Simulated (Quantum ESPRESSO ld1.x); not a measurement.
Problem. Fr, 87 electrons, occupied as [Rn] 7s1 (the NIST ground configuration). Method: scalar-relativistic Kohn-Sham, LDA (Slater exchange, Perdew-Wang correlation), spin-polarised, spherical densities, point nucleus; open shells are filled with parallel spins first; computed with ld1.x of Quantum ESPRESSO 7.5. Some entries of the table are withheld. Estimate them.

orbital,occ.,eigenvalue (eV),<r^2> (bohr^2),r(max) (bohr)
1s up,1,-101343,0.0003054,0.008949
1s down,1,-101343,0.0003054,0.008949
2s up,1,-18540.7,0.004599,0.05253
2s down,1,-18540.7,0.004599,0.05253
2p up,3,-15671.7,0.004007,0.04427
2p down,3,-15671.7,0.004007,0.04427
3s up,1,-4573.03,0.02950,0.1483
3s down,1,-4573.03,0.02950,0.1483
3p up,3,-3764.94,0.03105,0.1498
3p down,3,-3764.94,0.03105,0.1498
3d up,5,-3003.85,0.02576,0.1221
3d down,5,-3003.85,0.02576,0.1221
4s up,1,-1105.50,0.1384,0.3316
4s down,1,-1105.50,0.1384,0.3316
4p up,3,-841.076,0.1600,0.3521
4p down,3,-841.073,0.1600,0.3521
4d up,5,-555.107,0.1766,0.3562
4d down,5,-555.103,0.1766,0.3562
4f up,7,-244.449,0.1864,0.3138
4f down,7,-244.445,0.1864,0.3138
5s up,1,-221.886,0.6277,0.7031
5s down,1,-221.879,0.6277,0.7031
5p up,3,-143.526,0.8070,0.7821
5p down,3,-143.517,0.8070,0.7821
5d up,5,-57.6656,(1),(2)
5d down,5,-57.6512,(3),(4)
6s up,1,-28.6709,3.470,1.574
6s down,1,-28.6425,3.462,1.574
6p up,3,-12.3396,5.848,1.934
6p down,3,-12.2559,5.766,1.932
7s up,1,-2.4967,(5),4.518
7s down,0,-2.0389,(6),4.492

Solution. 
(1) 5d up <r^2> (bohr^2): 1.223
(2) 5d up r(max) (bohr): 0.9077
(3) 5d down <r^2> (bohr^2): 1.223
(4) 5d down r(max) (bohr): 0.9076
(5) 7s up <r^2> (bohr^2): 32.22
(6) 7s down <r^2> (bohr^2): 33.99

The calculation behind this took 1.9 s of wall time on one thread (processor not recorded).
